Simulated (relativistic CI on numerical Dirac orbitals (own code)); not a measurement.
## Pa III: sensitivity of the levels to the model

Base calculation: Dirac-Coulomb-Breit CI, orbitals from a KLI potential per configuration, model QED (radiative potential, 1s self-energy scaled to tabulated hydrogen-like ionisation energies), valence Slater integrals scaled by 0.85, P86 correlation energy added to each configuration.

Configuration list (outside the closed core [Rn]): 5f2.6d, 5f.6d2, 5f3, 6d3, 5f.7s2, 5f2.7p, 6d2.7s, 5f.6d.7p, 6d.7s2, 5f2.6f, 5f.7s.7p, 5f2.7d, 5f.6d.5g, 5f2.8s, 5f.6d.7d, 6d2.7p, 5f2.8p, 5f.6d.8s, 5f.6d.8p, 6d.7s.7p, 5f.6f.7p, 6d.6f.7p, 5f2.9s, 6d.5g2, 5f.7s.8s, 5f.7p2, 5f2.8d, 5f.6d.6f, 6d2.6f, 5f.6d.9s, 5f2.5g, 5f2.7f, 5f2.9p, 5f.6d.8d, 5f.8s2, 5f.5g.7p. Levels of other configurations are missing.

The lowest level and the first level of each name with at least 55 % of one term (blank where a level has no safe partner in the second run):

```tsv
Level	Base (cm⁻¹)	Shift (cm⁻¹)
5f2.6d 4K_11/2	0.0	0.0
5f2.6d 4G_5/2	2712.8	-193.9
5f2.6d 4K_13/2	3889.5	-19.5
5f2.6d 4H_7/2	4204.5	-350.1
5f2.6d 4G_7/2	5357.1	-170.6
5f2.6d 4I_11/2	6170.3	-254.1
5f2.6d 4H_9/2	7069.3	-307.8
5f.6d2 4H°_7/2	7269.6	-88.9
5f2.6d 4K_15/2	7693.1	-35.3
5f2.6d 4G_9/2	8367.4	-168.1
5f.6d2 4I°_11/2	8907.2	+307.2
5f2.6d 4H_11/2	10182.8	-312.1
5f2.6d 4F_3/2	10707.1	-692.8
5f2.6d 4K_17/2	11382.3	-80.0
```

For a near-neutral ion this model can misplace configurations by up to about 10,000 cm⁻¹ (more where the count of f electrons changes) and terms by 10 to 25 % of their spread. Rates follow the energies as ν³ (E1, M1) or ν⁵ (E2), so they and the lifetimes can be off by large factors. The fine structure of a lone outer electron comes out too small, for d and f at times inverted, and misplaced configurations move strength between like terms.

Q: One thing was changed in a second run, which moved the levels as shown. Which?
A. valence Slater integrals scaled by 0.75
B. one mean potential for all configurations
C. configuration mixing switched off
D. QED terms removed
E. Breit term removed
F. no correlation estimate
G. only the first 3 configurations

A: A. Valence Slater integrals scaled by 0.75. Scaling acts on the splittings between terms and on the mixing, and leaves the fine structure of pure LS terms nearly alone; in jj coupling it moves the levels of one term differently.

LS names give the leading component of a level, which can be under half, so a name can repeat, a term be missing and a line seem to break the LS rules.

Two timed runs behind this needed 7.3 s of wall time each, on one thread (processor not recorded).
